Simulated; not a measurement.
Species: Rn12+. Configuration: [Xe] 4f14 5d6 (the NIST ground configuration). All-electron calculation, non-relativistic Kohn-Sham, LDA (Slater exchange, Perdew-Wang correlation), spin-unpolarised, spherical densities, point nucleus; relativity is left out, which matters for an element this heavy. Program: a radial shooting solver on a logarithmic mesh with Libxc functionals.

Unscreened Slater integrals over Kohn-Sham orbitals (eV). Empty in this configuration: 6s.

\begin{tabular}{lr}
integral & value \\ \hline
F0(5d,5d) & 25.250 \\
F2(5d,5d) & 13.542 \\
F4(5d,5d) & 9.2804 \\
F0(5d,5p) & 26.492 \\
F2(5d,5p) & 14.147 \\
G1(5d,5p) & 17.894 \\
G3(5d,5p) & 11.356 \\
F0(5d,5s) & 26.979 \\
G2(5d,5s) & 13.779 \\
F0(5d,4f) & 31.831 \\
F2(5d,4f) & 8.6804 \\
F4(5d,4f) & 4.2415 \\
G1(5d,4f) & 2.5295 \\
G3(5d,4f) & 2.6369 \\
G5(5d,4f) & 2.1959 \\
F0(5d,6s) & 18.153 \\
G2(5d,6s) & 2.4543 \\
F0(5p,5p) & 27.995 \\
F2(5p,5p) & 15.213 \\
F0(5p,5s) & 28.594 \\
G1(5p,5s) & 19.920 \\
F0(5p,4f) & 34.642 \\
F2(5p,4f) & 10.423 \\
G2(5p,4f) & 3.1585 \\
G4(5p,4f) & 2.9122 \\
F0(5p,6s) & 18.536 \\
G1(5p,6s) & 1.7174 \\
F0(5s,5s) & 29.247 \\
F0(5s,4f) & 35.890 \\
G3(5s,4f) & 3.3510 \\
F0(5s,6s) & 18.686 \\
G0(5s,6s) & 1.1951 \\
F0(4f,4f) & 62.320 \\
F2(4f,4f) & 31.920 \\
F4(4f,4f) & 20.555 \\
F6(4f,4f) & 14.949 \\
F0(4f,6s) & 20.492 \\
G3(4f,6s) & 0.81222 \\
F0(6s,6s) & 15.522 \\
\end{tabular}

Derived for the open shells (J is the average intra-shell exchange parameter used in DFT+U). 5d: Racah B = F2/49 - 5 F4/441 = 0.1711 eV, C = 35 F4/441 = 0.7365 eV, C/B = 4.30, F4/F2 = 0.685, J = (F2 + F4)/14 = 1.630 eV.

Time and hardware: the calculation behind this took 0.12 s on one thread (processor not recorded).
